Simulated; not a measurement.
BC4. The state is a doublet with charge 0. Geometry r2SCAN-D4/def2-SVP.

Cartesian coordinates in Å:
```
B -2.424 -0.889 -0.606
C 2.379 0.872 0.595
C -1.162 -0.426 -0.291
C 1.198 0.439 0.300
C 0.008 0.003 0.002
```

At r2SCAN-D4/def2-TZVP, PBE0-D4/def2-TZVPD, BHLYP-D4/def2-TZVP, ωB97X-V/def2-TZVP the charge 0 doublet is spin-contaminated (final ⟨S²⟩ up to 0.89, 0.75 for a pure state). The structure comes from a short search, and lower isomers may exist.

Task: Estimate the α-spin orbital energies around the gap (eV) with PBE-D4/def2-SVP, r2SCAN-D4/def2-TZVP, PBE0-D4/def2-TZVPD, BHLYP-D4/def2-TZVP, ωB97X-V/def2-TZVP.

Result: 
```tsv
orbital	PBE-D4/def2-SVP	r2SCAN-D4/def2-TZVP	PBE0-D4/def2-TZVPD	BHLYP-D4/def2-TZVP	ωB97X-V/def2-TZVP
HOMO−13	-270.73	-274.67	-279.97	-289.79	-281.19
HOMO−12	-270.58	-274.40	-279.49	-289.09	-280.50
HOMO−11	-270.11	-273.91	-278.95	-288.54	-279.87
HOMO−10	-180.66	-183.90	-188.31	-196.46	-190.09
HOMO−9	-20.71	-22.05	-23.60	-26.02	-26.55
HOMO−8	-18.69	-19.84	-21.33	-23.56	-24.13
HOMO−7	-16.38	-17.30	-18.70	-20.69	-21.36
HOMO−6	-14.35	-15.12	-16.46	-18.32	-19.10
HOMO−5	-9.78	-10.09	-11.12	-12.20	-13.69
HOMO−4	-9.78	-10.09	-11.12	-12.20	-13.69
HOMO−3	-8.44	-9.15	-10.17	-11.55	-12.67
HOMO−2	-7.34	-7.54	-8.49	-10.00	-11.06
HOMO−1	-7.34	-7.54	-8.24	-8.88	-10.14
HOMO	-6.69	-7.25	-8.24	-8.88	-10.14
LUMO	-4.72	-4.69	-4.02	-2.99	-2.01
LUMO+1	-4.72	-4.69	-4.02	-2.99	-2.01
LUMO+2	-1.07	-0.88	-0.14	1.07	2.20
LUMO+3	-1.07	-0.88	-0.14	1.07	2.20
LUMO+4	2.34	1.34	0.04	1.55	2.61
LUMO+5	2.82	2.77	0.76	2.64	3.60
β HOMO	-6.78	-7.42	-8.17	-8.89	-10.12
β LUMO	-5.22	-4.52	-4.27	-3.65	-2.57
```

Wall time of the runs with 5 atoms in the input: PBE-D4/def2-SVP single point, 0.8 s; r2SCAN-D4/def2-TZVP single point, 2.1 s; PBE0-D4/def2-TZVPD single point, 2.5 s; BHLYP-D4/def2-TZVP single point, 4 s; wB97X-V/def2-TZVP single point, 10 s. They ran on 4 threads of Intel Xeon Platinum 8259CL. The times give a sense of scale, and aren't a controlled comparison. The hosts were shared with other jobs. The program was a development build.
